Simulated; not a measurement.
A set of 12 reactions (group exchange), with CCSD(T)/CBS values in kJ/mol:

```
                                                                    reaction      ΔE
           `O[SiH](O)/C=C\[SiH2]F` + `CBF` → `CB(F)[SiH2]F` + `C=C[SiH](O)O`    37.0
                     `O[SiH2]I` + `CS[SiH](O)O` → `O[SiH2]S[SiH](O)O` + `CI`     1.8
                       `OBO` + `[OH][GaH][GeH3]` → `O[BH][GaH][GeH3]` + `OO`   574.5
               `N=[C](O)[AlH][F]` + `[SiH3]Cl` → `[F][AlH][SiH2]Cl` + `N=CO`   -14.4
                                 `BC(F)F` + `C[SiH3]` → `BC(F)C[SiH3]` + H–F   -38.1
                                 `O[SiH2]OCF` + `BCl` → `FCO[SiH2]BCl` + H₂O   127.1
          `[OH][Ge]([F])([Cl])[Cl]` + CH₄ → `[CH3][Ge]([OH])([F])[Cl]` + HCl    53.8
                           `OC(F)B([SiH3])Cl` + CH₄ → `CB([SiH3])Cl` + `OCF`   -16.2
        `[O]1[SiH2][GeH2]1` + `Cl/C=C/CCl` → `Cl[SiH]1[O][GeH2]1` + `C=CCCl`  -166.5
`O[SiH](F)[SiH2]Cl` + `C=C[SiH2]O` → `C=C[Si@@H](O)[Si@@H](O)F` + `[SiH3]Cl`     4.2
                               `S[SiH]1C=C1` + `CCN` → `C[SiH]1C=C1` + `NCS`    75.5
        `[F][Hf]([Cl])([Cl])[Cl]` + `C#C` → `C#[C][Hf]([F])([Cl])[Cl]` + HCl   127.1
```

Program: an electronic-structure code. Geometries: PBE0-D4/def2-TZVP. ΔE: electronic, gas phase. CCSD(T)/CBS is the MP2 limit (def2-TZVPP, def2-QZVPP) plus CCSD(T) − MP2 in def2-TZVPP, frozen cores. This one scheme is used for every species. Double bonds are as drawn, so ΔE can hold a change between cis and trans. DFT in def2-TZVPP. B3LYP here is the variant with VWN-RPA as its local correlation; programs differ in this. Elements past krypton have def2 core potentials. For Ga, Ge, Hf, I outer-core shells are correlated without core-valence functions, which leaves a few kJ/mol of doubt a bond. Scalar relativity is left out up to krypton. One conformer a species, not always the lowest.

(1) Give the mean, mean absolute and largest difference (level minus CCSD(T)/CBS, kJ/mol) for: PBE0-D4, B3LYP-D4, ωB97X-V, ωB97M-V, PBE, r2SCAN, PBE0, B3LYP, HF/def2-TZVPP, MP2/def2-TZVPP, CCSD/def2-TZVPP, HF/def2-QZVPP, SCS-MP2/def2-QZVPP, MP2/CBS(def2). (Best estimate.)

The largest T1 diagnostic in the set is 0.015, for `C#[C][Hf]([F])([Cl])[Cl]` (customary mark 0.02).

CCSD(T)/CBS is a level of theory with its own doubt, and the functionals carry their triple-zeta basis error, so these figures describe this set and don't rank the functionals.

## Answers

(1) Computed: 
| level | mean | mean absolute | largest |
| --- | --- | --- | --- |
| PBE0-D4 | -2.1 | 6.0 | -19.7 |
| B3LYP-D4 | 1.2 | 4.4 | 16.6 |
| ωB97X-V | 1.3 | 4.9 | 17.9 |
| ωB97M-V | 2.3 | 4.1 | 12.6 |
| PBE | -3.4 | 9.7 | -35.7 |
| r2SCAN | 2.0 | 4.0 | 15.7 |
| PBE0 | -1.4 | 7.2 | -18.6 |
| B3LYP | 2.4 | 6.8 | 28.2 |
| HF/def2-TZVPP | 9.7 | 13.5 | 43.8 |
| MP2/def2-TZVPP | 3.4 | 5.5 | 23.6 |
| CCSD/def2-TZVPP | 1.0 | 2.4 | 10.3 |
| HF/def2-QZVPP | 10.1 | 13.9 | 43.5 |
| SCS-MP2/def2-QZVPP | 3.7 | 4.5 | 15.9 |
| MP2/CBS(def2) | 3.3 | 6.0 | 27.5 |

Wall times of runs on species here (2 to 14 atoms): PBE0-D4/def2-TZVPP single point (45 runs), 0.15 to 14 s each on 2 to 4 threads, plus one NVIDIA H100 GPU for 3 of the runs; B97M-V/def2-TZVPP single point (35 runs), 0.45 to 24 s each on 2 to 4 threads; wB97M-V/def2-TZVPP single point (45 runs), 0.55 to 29 s each on 2 to 4 threads, plus one NVIDIA H100 GPU for 3 of the runs; CCSD(T)/def2-QZVPP single point (12 runs), 0.75 s to 9.2 min each on 2 to 4 threads, plus one NVIDIA H100 GPU for 2 of the runs; PBE0-D4/def2-TZVP relaxation (45 runs), 0.65 s to 4.4 min each on 2 to 4 threads, plus one NVIDIA H100 GPU for 4 of the runs; PBE0-D4/def2-TZVP vibrational analysis (35 runs), 0.8 s to 7.9 min each on 2 to 4 threads, plus one NVIDIA H100 GPU for one of the runs. They ran on various AMD EPYC, Arm Neoverse and Intel Xeon processors (where recorded). Some hosts and some GPUs were shared, so the times are rough. The program was a development build.
